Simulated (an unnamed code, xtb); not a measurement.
## CH3BFMg+: which of two structures lies lower

Structure a is a singlet given by its coordinates and structure b is a singlet given by its coordinates. Both are isolated ions in the gas phase, relaxed with PBE0-D3(BJ)/pcseg-1.

a (Å):

```xyz
7

C    -2.4638    0.0591    1.4766
B    -2.4826    1.0508    2.4872
F    -0.1094   -2.9371    2.5110
Mg   -1.1711   -1.6886    1.9389
H    -2.4613    1.8457    3.3619
H    -2.0445    0.4323    0.5238
H    -3.4561   -0.4020    1.3163
```

Close contacts (Å): C1–B2 1.42, C1–Mg4 2.22, F3–Mg4 1.74, C1–H6 1.11, C1–H7 1.11, B2–H5 1.18.

b (Å):

| atom | x (Å) | y (Å) | z (Å) |
| --- | --- | --- | --- |
| C | 0.9184 | 0.2028 | 1.1323 |
| B | 1.8846 | 0.8847 | 0.2604 |
| F | 4.5760 | 2.7849 | -2.1647 |
| Mg | 3.4323 | 1.9774 | -1.1358 |
| H | 0.7524 | 0.7822 | 2.0594 |
| H | 1.2860 | -0.8012 | 1.4139 |
| H | -0.0546 | 0.0835 | 0.6209 |

Close contacts (Å): C1–B2 1.47, B2–Mg4 2.35, F3–Mg4 1.74, C1–H5 1.11, C1–H6 1.11, C1–H7 1.11.

Q: Estimate which is lower in electronic energy at CCSD(T)/def2-TZVP, and by roughly how much.

A: The CCSD(T)/def2-TZVP calculation puts structure a lower, by 9.0 kcal/mol.

How the difference moves with the method:

```csv
level,geometry,E(b) − E(a) (kcal/mol),departure from the last row (kcal/mol),"job, with rough time for the two"
PBE0-D3(BJ)/pcseg-1,PBE0-D3(BJ)/pcseg-1,+9.5,+0.5,"optimisation, 1.7 min"
HF/def2-TZVP,PBE0-D3(BJ)/pcseg-1,+5.8,−3.2,part of the CCSD(T) run
MP2/def2-TZVP,PBE0-D3(BJ)/pcseg-1,+11.9,+2.9,part of the CCSD(T) run
CCSD(T)/def2-TZVP,PBE0-D3(BJ)/pcseg-1,+9.0,,"single point, 3.5 min"
```

None of the levels shown reverses the order. The largest departure from CCSD(T)/def2-TZVP is that of HF/def2-TZVP, 3.2 kcal/mol. Levels run at GFN2-xTB geometries aren't shown.

With harmonic frequencies from PBE0-D3(BJ)/pcseg-1 (ideal gas, rigid rotor, one conformer each, 600 K, 1 atm): on the last row, ΔE + ΔZPE = +9.8 kcal/mol. A mode under 50 cm⁻¹ makes harmonic enthalpies and free energies unreliable, so none is given.

The correlated steps freeze 4 core orbitals; the last core shell of Mg is correlated, in a basis made for valence electrons. Programs: unnamed code; the last row on 1 thread of AMD EPYC (Zen 3) on a shared host.
